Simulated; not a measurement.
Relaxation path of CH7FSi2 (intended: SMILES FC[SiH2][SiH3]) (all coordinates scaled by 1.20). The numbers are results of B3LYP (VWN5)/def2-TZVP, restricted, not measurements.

```xyz
11

F     -1.9397    -1.8759     0.0425
C     -1.8548    -0.3504     0.6860
Si    -0.3581     0.8625    -0.4569
Si     2.0576    -0.2806    -0.2579
H     -1.4825    -0.4264     1.9618
H     -3.0493     0.2315     0.6061
H     -0.2906     2.4934     0.2128
H     -0.8352     0.9402    -2.1538
H      1.9877    -1.9125    -0.9251
H      2.5283    -0.3585     1.4408
H      3.2366     0.6767    -1.1562
```
Charge 0, spin multiplicity 1.

Energy above the end point at the optimiser's evaluations (trial steps that it rejected included):

```
evaluation | kcal/mol
        1 | ############################## 125.81
        2 | ######### 38.32
        3 | # 5.89
        4 |  0.26
        5 |  0.07
        6 |  0.03
        7 |  0.01
        8 |  0.00
        9 |  0.00
       10 |  0.00
       11 |  0.00
```

Distances along the way (Å):

```tsv
evaluation	C2–Si3	Si3–Si4	Si4–H9
1	2.24	2.68	1.76
3	2.00	2.51	1.47
5	1.91	2.35	1.48
7	1.91	2.35	1.48
9	1.91	2.35	1.48
11	1.91	2.35	1.48
```

Outcome: the intended bonds are there; minimum (C1). Another start of this set ends 57.4 kcal/mol lower at this level (F[SiH2]C[SiH3]; C1).
